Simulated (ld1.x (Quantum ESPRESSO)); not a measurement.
## C (Z = 6): RRKJ pseudisation with PBE, scalar-relativistic reference atom.

The input file (ld1.x (Quantum ESPRESSO) 7.5):

```
&input
   title='C', zed=6., rel=1, dft='PBE', iswitch=3,
   config='[He] 2s2 2p1 3d-2',
   nld=3, rlderiv=3.55, eminld=-4.0, emaxld=5.0, deld=0.02
 /
 &inputp
   pseudotype=2, tm=.false., rho0=0.02, lloc=1,
   nlcc=.false.,
   file_pseudopw='C.UPF', file_wfcaegen='ae.wfc', file_wfcncgen='nc.wfc', file_beta='beta', file_chi='chi'
 /
3
2S  1  0   2.00   0.00  1.00  1.00  0.0
3D  3  2  -2.00   0.05  3.25  3.25  0.0
2P  2  1   1.00   0.00  3.00  3.00  0.0
 &test
   configts(1)='2s2 2p1'
 /
```

Command:

```bash
ld1.x < C.in > C.out
```

Output (shortened: banner, matrices, multipoles, cross overlaps and the repeated all-electron block are left out):

```
Program LD1 v.7.5
     --------------------------- All-electron run ----------------------------

     C
     scalar relativistic calculation

     atomic number is  6.00
     dft =PBE   lsd =0 sic =0 latt =0  beta=0.20 tr2=1.0E-14
     Exchange-correlation= PBE
                           (   1   4   3   4   0   0   0)
     mesh =1073 r(mesh) = 100.30751 a.u. xmin = -7.00 dx = 0.01250
     1 Ry =  13.60569312 eV, c = 137.03599908

     n l     nl                  e(Ry)          e(Ha)          e(eV)
     1 0     1S 1( 2.00)       -21.1966       -10.5983      -288.3940
     2 0     2S 1( 2.00)        -1.8932        -0.9466       -25.7584
     2 1     2P 1( 1.00)        -1.2498        -0.6249       -17.0049

     final scf error:  8.6E-15 reached in  21 iterations

     Etot =     -74.731642 Ry,     -37.365821 Ha,   -1016.775790 eV

     Ekin =      74.574708 Ry,      37.287354 Ha,    1014.640592 eV
     Encl =    -169.742865 Ry,     -84.871432 Ha,   -2309.469330 eV
     Eh   =      29.957005 Ry,      14.978502 Ha,     407.585813 eV
     Exc  =      -9.520490 Ry,      -4.760245 Ha,    -129.532864 eV

     normalization and overlap integrals

     s(1S/1S) =  1.000000  <r> =   0.2705  <r2> =    0.0992  r(max) =   0.1730
     s(2S/2S) =  1.000000  <r> =   1.4629  <r2> =    2.5502  r(max) =   1.1714
     s(2P/2P) =  1.000000  <r> =   1.5048  <r2> =    2.8401  r(max) =   1.1143

     ------------------------ End of All-electron run ------------------------

     --------------------- Generating NC pseudopotential ---------------------

      Generating local pot.: lloc=1, matching radius rcloc =   3.0000

      Wfc   2S  rcut= 1.008  Estimated cut-off energy=       42.06 Ry
      Using 4 Bessel functions for this wfc, rho(0) = 0.020
      This function has    0 nodes for 0 < r <    1.008

      Wfc   3D  rcut= 3.265  Estimated cut-off energy=       21.46 Ry
      This function has    0 nodes for 0 < r <    3.265

     ------------------- End of pseudopotential generation -------------------

     Computing logarithmic derivative in   3.54136
     Computing logarithmic derivative in   3.54136
     Computing the partial wave expansion
     R is outside the sphere for l=    0 j= 0.00
       no projector for channel:   1
     R is outside the sphere for l=    2 j= 0.00

     ---------------------- Testing the pseudopotential ----------------------

     C
     scalar relativistic calculation

     atomic number is  6.00   valence charge is  4.00
     dft =PBE   lsd =0 sic =0 latt =0  beta=0.20 tr2=1.0E-14
     mesh =1073 r(mesh) = 100.30751 xmin = -7.00 dx = 0.01250

     n l     nl             e AE (Ry)        e PS (Ry)    De AE-PS (Ry)
     1 0     2S   1( 2.00)       -1.89321       -1.89321       -0.00000
     2 1     2P   1( 1.00)       -1.24984       -1.24984        0.00000

     eps = 4.1E-16  iter = 21

     Etot =     -74.731642 Ry,     -37.365821 Ha,   -1016.775790 eV
     Etotps =    -9.819944 Ry,      -4.909972 Ha,    -133.607141 eV

     Ekin =       4.428670 Ry,       2.214335 Ha,      60.255122 eV
     Encl =     -19.484725 Ry,      -9.742363 Ha,    -265.103192 eV
     Ehrt =       5.404661 Ry,       2.702330 Ha,      73.534156 eV
     Ecxc =      -2.154717 Ry,      -1.077359 Ha,     -29.316421 eV
     Epseu=       1.986168 Ry,       0.993084 Ha,      27.023194 eV

     ---------------------- End of pseudopotential test ----------------------
```

Generation and configuration tests took about 0.97 s on one core of a shared server CPU.
